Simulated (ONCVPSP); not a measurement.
# thorium: one change to an ONCV potential, before and after

| Quantity | Value |
| --- | --- |
| Element | thorium (Th) |
| Generator | ONCVPSP 4.0.1 |
| Type | optimised norm-conserving Vanderbilt (ONCV) |
| Functional | PBE |
| Relativity | scalar-relativistic |
| Frozen core | [Xe] 4f14 5d10 |
| Valence charge | 12 |
| Reference configuration | 6s2 6p6 6d2 7s1.5 7p0.5 |
| Partial waves | 6s+7s: rc 2.90 bohr, ncon 5, nbas 9, qcut 3.5 1/bohr, 3 projectors, debl 1 Ha; 6p+7p: rc 2.80 bohr, ncon 4, nbas 9, qcut 4.6 1/bohr, 2 projectors; 6d: rc 3.90 bohr, ncon 4, nbas 9, qcut 3.4 1/bohr, 2 projectors, debl 3.9 Ha; f scattering state at 0.28 Ha: rc 3.80 bohr, ncon 3, nbas 6, qcut 2.8 1/bohr, 2 projectors, debl 3.1 Ha |
| Local potential | polynomial inside 2.30 bohr (lpopt 4, dvloc0 6 Ha) |
| Core correction | Teter function, fcfact 2.75, rcfact 1.45 |

In the f channel the program set the typed energies aside and used -0.164, 2.936 Ha.

Change: core correction Teter function, fcfact 7.5, rcfact 1.45.

Cutoffs: the cutoffs (Ha) at which the residual kinetic energy of the hardest occupied pseudo-wave falls to 1 and 0.1 mHa per electron; they do not see the model core or the augmentation charge, which bear on the density cutoff. Errors are all-electron minus pseudo energies relative to the spin-unpolarised reference configuration.

Q: How do hardness, ghosts and transferability respond?

A: The potential gets neither clearly harder nor softer (5.2 Ha and 15 Ha → 5.2 Ha and 15 Ha); of the 4 tests that both files solve, the error grows in 1 and shrinks in 1 by more than 15 % and 0.3 meV (median size 1.7 → 1.3 meV); neither file shows a bound ghost. A model core, the more so a compact one, raises the density cutoff, which this test does not measure.

| quantity | base | changed |
| --- | --- | --- |
| cutoff, loose | 5.2 Ha | 5.2 Ha |
| cutoff, tight | 15 Ha | 15 Ha |
| bound ghosts | none | none |
| GHOST(+) flags under 300 eV | d at 202.0 eV | d at 202.0 eV |
| error for 6s2 6p6 6d2 7s2 7p0, meV [ΔE -1.60 eV] | +0.1 | -0.2 |
| error for 6s2 6p6 6d2 7s1 7p0, meV [ΔE 5.28 eV] | -0.1 | -0.5 |
| error for 6s2 6p6 6d2 7s0 7p0, meV [ΔE 17.46 eV] | +3.3 | -2.2 |
| error for 5f1 6s2 6p6 6d2 7s0 7p0, meV [ΔE 6.35 eV] | +1118 | +1105 |
| s: phases at 2.94 bohr within 0.05 rad from the reference energy up to (Ha; the scan ends near 5) | 3.1 | 3.1 |
| p: phases at 2.83 bohr within 0.05 rad from the reference energy up to (Ha; the scan ends near 5) | 3.6 | 3.6 |
| d: phases at 3.96 bohr within 0.05 rad from the reference energy up to (Ha; the scan ends near 5) | 0.1 | 0.1 |
| f: phases at 3.85 bohr within 0.05 rad from the reference energy up to (Ha; the scan ends near 5) | -0.2 | -0.2 |
| rms error of d²Exc/dni dnj with the model core, mHa | 0.58 | 2.28 |

Base: The cutoffs count occupied waves only; projector 1 of the f channel, the hardest unoccupied one, needs 16 Ha at the loose tolerance. These tests converged, but a pseudo level misses the all-electron one widely, so the file describes the atom poorly there or has found another state: 5f1 6s2 6p6 6d2 7s0 7p0: 5f by 2.2 eV. Changed file: The cutoffs count occupied waves only; projector 1 of the f channel, the hardest unoccupied one, needs 16 Ha at the loose tolerance. These tests converged, but a pseudo level misses the all-electron one widely, so the file describes the atom poorly there or has found another state: 5f1 6s2 6p6 6d2 7s0 7p0: 5f by 2.2 eV.

Timing: of two timed runs behind this, the shorter took 9.2 s of wall time and the longer 11 s, on one thread (processor not recorded).
